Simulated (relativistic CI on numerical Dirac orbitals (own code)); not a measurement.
# Sensitivity of the levels of Rf LXXXIV to α and to the nuclear radius

Calculated at this level of theory: Dirac-Coulomb-Breit CI, orbitals from a KLI potential per configuration, derivatives by finite differences, unscaled Slater integrals, QED left out (own radial code, finite nucleus).

CI space (outside the closed core [Ne]): 3s²3p⁶3d³, 3s²3p⁵3d⁴, 3s3p⁶3d⁴, 3p⁶3d⁵, 3s²3p⁶3d²4s, 3s²3p⁶3d²4p, 3s²3p⁶3d²4d, 3s²3p⁵3d³4s. Levels of other configurations are missing.

With x = (α/α₀)² − 1 an excitation energy changes as ω = ω₀ + qx; K = 2q/ω₀ is the relative enhancement. Terms are leading LS components, so labels can repeat. The field-shift factor is F = δν/δ⟨r²⟩ for the transition from the lowest level.

Lowest level 3s²3p⁶3d³ ²D3/2.

| Level | ω₀ (cm⁻¹) | q (cm⁻¹) | K | F (GHz/fm²) |
| --- | --- | --- | --- | --- |
| 3s²3p⁶3d³ ⁴F5/2 | 2804845 | 3.045e+06 | 2.17 | 461 |
| 3s²3p⁶3d³ ⁴P3/2 | 2880347 | 3.049e+06 | 2.12 | 462 |
| 3s²3p⁶3d³ ²H9/2 | 2900798 | 3e+06 | 2.07 | 462 |
| 3s²3p⁶3d³ ²G7/2 | 2923829 | 3.021e+06 | 2.07 | 461 |
| 3s²3p⁶3d³ ⁴P1/2 | 2947927 | 3.043e+06 | 2.06 | 460 |
| 3s²3p⁶3d³ ²D5/2 | 3273815 | 3.073e+06 | 1.88 | 473 |
| 3s²3p⁵3d⁴ ²P°3/2 | 3716762 | 455100 | 0.245 | 382 |
| 3s²3p⁶3d³ ⁴F7/2 | 5710463 | 6.088e+06 | 2.13 | 924 |
| 3s²3p⁶3d³ ⁴F9/2 | 5764137 | 6.069e+06 | 2.11 | 926 |
| 3s²3p⁶3d³ ⁴P3/2 | 5852347 | 6.111e+06 | 2.09 | 925 |
| 3s²3p⁶3d³ ²H11/2 | 5865865 | 6.046e+06 | 2.06 | 929 |
| 3s²3p⁶3d³ ²P1/2 | 5887835 | 6.104e+06 | 2.07 | 924 |
| 3s²3p⁶3d³ ⁴P5/2 | 5889165 | 6.097e+06 | 2.07 | 921 |
| 3s²3p⁶3d³ ²F7/2 | 6000006 | 6.077e+06 | 2.03 | 926 |
| 3s²3p⁶3d³ ²F5/2 | 6026156 | 6.107e+06 | 2.03 | 926 |
| 3s²3p⁶3d³ ²D3/2 | 6302004 | 6.127e+06 | 1.94 | 939 |
| 3s²3p⁵3d⁴ ⁴D°5/2 | 6438888 | 3.486e+06 | 1.08 | 839 |
| 3s²3p⁵3d⁴ ⁴P°1/2 | 6534720 | 3.485e+06 | 1.07 | 833 |
| 3s²3p⁵3d⁴ ²D°3/2 | 6542387 | 3.482e+06 | 1.06 | 840 |
| 3s²3p⁵3d⁴ ⁴F°9/2 | 6551085 | 3.445e+06 | 1.05 | 841 |
| 3s²3p⁵3d⁴ ²F°7/2 | 6563266 | 3.457e+06 | 1.05 | 841 |
| 3s²3p⁵3d⁴ ²H°11/2 | 6577108 | 3.411e+06 | 1.04 | 839 |
| 3s²3p⁵3d⁴ ²F°7/2 | 6643002 | 3.462e+06 | 1.04 | 845 |

At this charge energies of transitions that change n are usually good to better than 1 %, and those within a shell (Δn = 0) to a few per cent.
